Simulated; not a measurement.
One change: `FCCCOCF` becomes `CCCF`.

PBE0-D4/def2-TZVP geometries, multiplicity 1. Each molecule was computed in one conformer, which needn't be the lowest.

| property | `FCCCOCF` |
| --- | --- |
| HOMO–LUMO gap (PBE/def2-TZVPP) / eV | 7.43 |
| HOMO energy (PBE/def2-TZVPP) / eV | -6.97 |
| HOMO energy (ωB97M-V/def2-TZVPP) / eV | -10.95 |
| HOMO energy (B3LYP/def2-TZVPP) / eV | -8.32 |
| HOMO–LUMO gap (B3LYP/def2-TZVPP) / eV | 9.30 |
| size of the dipole moment (B3LYP/def2-TZVPP) / D | 2.00 |

Problem. What does the change do to each property? (Estimate.)

Solution. The program gave:
```json
{"property": "HOMO–LUMO gap (PBE/def2-TZVPP) / eV", "`CCCF`": "8.13", "shift": "0.70"}
{"property": "HOMO energy (PBE/def2-TZVPP) / eV", "`CCCF`": "-7.60", "shift": "-0.63"}
{"property": "HOMO energy (ωB97M-V/def2-TZVPP) / eV", "`CCCF`": "-11.65", "shift": "-0.70"}
{"property": "HOMO energy (B3LYP/def2-TZVPP) / eV", "`CCCF`": "-9.05", "shift": "-0.73"}
{"property": "HOMO–LUMO gap (B3LYP/def2-TZVPP) / eV", "`CCCF`": "10.01", "shift": "0.71"}
{"property": "size of the dipole moment (B3LYP/def2-TZVPP) / D", "`CCCF`": "1.81", "shift": "-0.19"}
```

Dipoles are sizes alone; their direction can turn.

B3LYP here is the variant with VWN-RPA as its local correlation; programs differ in this.

Positive LUMOs are unbound, so they and the gaps depend on the basis.

Wall times of runs on species here (11 to 15 atoms): PBE0-D4/def2-TZVPP single point (2 runs), 1.7 to 2.3 s each on 2 to 4 threads, plus one NVIDIA H100 GPU for one of the runs; PBE0-D4/def2-TZVP vibrational analysis, 71 s on 4 threads. They ran on AMD EPYC 7R13 or Intel Xeon Platinum 8175M. The hosts and some GPUs were shared, and the program was a development build.
